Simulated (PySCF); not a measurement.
**Excitation energy of Fr by level of theory**

Fr [Rn] 7s1 (2S) → Fr [Rn] 6d1 (2D), as a difference of total energies. All numbers are calculated (PySCF 2.14, scalar relativity by spin-free X2C-1e, in ANO-RCC-VTZP). Correlated levels: valence and next inner shell: [Xe] 4f14 5d10 frozen. The calculations carry no spin-orbit coupling.

| method | excitation energy (eV) |
| --- | --- |
| UHF | 2.022 |
| LDA | 1.911 |
| PBE0 | 1.812 |
| MP2 (valence and next inner shell) | 2.126 |
| SCS-MP2 (valence and next inner shell) | 2.098 |

Question: Estimate what PBE gives.

Answer: 1.768 eV, closest to PBE0 among the rows shown.

Question: Estimate what r2SCAN gives.

Answer: 1.765 eV, closest to PBE0 among the rows shown.

A first-order spin-orbit estimate (lowest level to lowest level, LS coupling) adds -0.034 eV.
